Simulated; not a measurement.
At V, configuration [Hg] 6p1.

Calculated with a radial shooting solver on a logarithmic mesh with Libxc functionals: Dirac Kohn-Sham, Wu-Cohen GGA, spin-unpolarised, spherical densities, point nucleus; open shells fill j = l - 1/2 first.

Energy parts (eV):
total: -623762.15
kinetic: 736773.05
electron-nucleus: -1584187.52
Hartree: 234890.39
exchange-correlation: -11238.07

Orbitals (lengths in bohr, moments of r in powers of bohr):
orbital  occ.  eigenvalue (eV)      <r>  small-component weight
1s1/2       2        -95793.21  0.01528                1.06e-01
2s1/2       2        -17383.57  0.06356                2.47e-02
2p1/2       2        -16717.41  0.05196                2.48e-02
2p3/2       4        -14116.42  0.06126                2.15e-02
3s1/2       2        -4272.216   0.1653                8.35e-03
3p1/2       2        -3970.891   0.1559                8.30e-03
3p3/2       4        -3384.553   0.1728                7.36e-03
3d3/2       4        -2894.688   0.1498                7.25e-03
3d5/2       6        -2771.437   0.1549                7.00e-03
4s1/2       2        -1037.964   0.3631                2.92e-03
4p1/2       2        -905.8372   0.3632                2.83e-03
4p3/2       4        -759.3519   0.3983                2.46e-03
4d3/2       4        -545.4309   0.4000                2.26e-03
4d5/2       6        -518.1271   0.4110                2.17e-03
4f5/2       6        -239.3464   0.4148                1.81e-03
4f7/2       8        -232.8491   0.4207                1.78e-03
5s1/2       2        -227.5483   0.7886                8.38e-04
5p1/2       2        -180.3087   0.8337                7.49e-04
5p3/2       4        -150.3384   0.9189                6.32e-04
5d3/2       4         -83.0696    1.091                4.49e-04
5d5/2       6         -79.0774    1.125                4.24e-04
5f5/2       0         -22.2681    2.302                1.01e-04
5f7/2       0         -22.0891    2.332                9.74e-05
6s1/2       2         -57.5827    1.811                1.81e-04
6p1/2       1         -45.2615    2.033                1.44e-04
6p3/2       0         -40.5612    2.225                1.23e-04
6d3/2       0         -25.4339    2.940                7.56e-05
6d5/2       0         -24.8959    3.004                7.34e-05
7s1/2       0         -24.1973    3.668                5.72e-05

The highest occupied level is 6p1/2 at -45.261 eV. For comparison, the ionisation energy in NIST's Atomic Spectra Database is 50.390 eV (semi-empirical). In exact Kohn-Sham theory the highest level is minus the ionisation energy, but local and semilocal functionals leave it too shallow, through self-interaction and a potential that decays too fast; potentials with the right tail come closer.

Beside tabulated values, note that spin-unpolarised runs miss the spin-polarisation part of the exchange energy of open shells.

Run time: the run behind this needed 0.2 s of wall time on one thread (processor not recorded).
